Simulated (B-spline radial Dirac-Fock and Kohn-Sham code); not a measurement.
# Atomic fermium: differential elastic cross section for electrons at 88.3 keV

Calculated with a radial B-spline solver, using relativistic (Dirac) partial waves in the static field of the Dirac-Fock atom with Furness-McCarthy exchange, without polarisation or absorption potentials.

The run's input, task.json:

```json
{"items": [{
  "Z": 100,
  "q": 0,
  "cfg": [[1, 0, 2], [2, 0, 2], [2, 1, 6], [3, 0, 2], [3, 1, 6], [3, 2, 10], [4, 0, 2], [4, 1, 6], [4, 2, 10], [4, 3, 14], [5, 0, 2], [5, 1, 6], [5, 2, 10], [5, 3, 12], [6, 0, 2], [6, 1, 6], [7, 0, 2]],
  "A": 257,
  "rrms": 5.8852,
  "do": "elastic",
  "energies": [[88300.0, 0]],
  "theta": [5, 10, 15, 20, 25, 30, 35, 40, 45, 50, 55, 60, 65, 70, 75, 80, 85, 90, 95, 100, 105, 110, 115, 120, 125, 130, 135, 140, 145, 150, 155, 160, 165, 170, 175]
}]}
```

Command: `python xray2_run.py task.json out`

| θ (°) | dσ/dΩ (a₀²/sr) | Sherman function |
| --- | --- | --- |
| 5 | 3.90 | 0.000 |
| 10 | 0.430 | 0.000 |
| 15 | 0.116 | -0.002 |
| 20 | 0.0437 | 0.000 |
| 25 | 0.0198 | 0.008 |
| 30 | 0.0103 | 0.024 |
| 35 | 0.00599 | 0.048 |
| 40 | 0.00377 | 0.074 |
| 45 | 0.00254 | 0.096 |
| 50 | 0.00181 | 0.107 |
| 55 | 0.00137 | 0.100 |
| 60 | 0.00108 | 0.076 |
| 65 | 0.000878 | 0.033 |
| 70 | 0.000738 | -0.025 |
| 75 | 0.000636 | -0.093 |
| 80 | 0.000558 | -0.168 |
| 85 | 0.000498 | -0.244 |
| 90 | 0.000450 | -0.318 |
| 95 | 0.000412 | -0.387 |
| 100 | 0.000380 | -0.448 |
| 105 | 0.000355 | -0.498 |
| 110 | 0.000334 | -0.536 |
| 115 | 0.000317 | -0.562 |
| 120 | 0.000303 | -0.574 |
| 125 | 0.000291 | -0.574 |
| 130 | 0.000281 | -0.561 |
| 135 | 0.000273 | -0.537 |
| 140 | 0.000267 | -0.502 |
| 145 | 0.000262 | -0.458 |
| 150 | 0.000257 | -0.407 |
| 155 | 0.000254 | -0.348 |
| 160 | 0.000251 | -0.285 |
| 165 | 0.000250 | -0.217 |
| 170 | 0.000248 | -0.146 |
| 175 | 0.000247 | -0.074 |

The total elastic cross section is 1.14 a₀², the first transport cross section 0.00938 a₀² and the second, weighted with (3/2) sin²θ, 0.0190 a₀². The mean deflection is ⟨1 − cos θ⟩ = 0.00823, and 0.17 % of the collisions scatter beyond 90°.
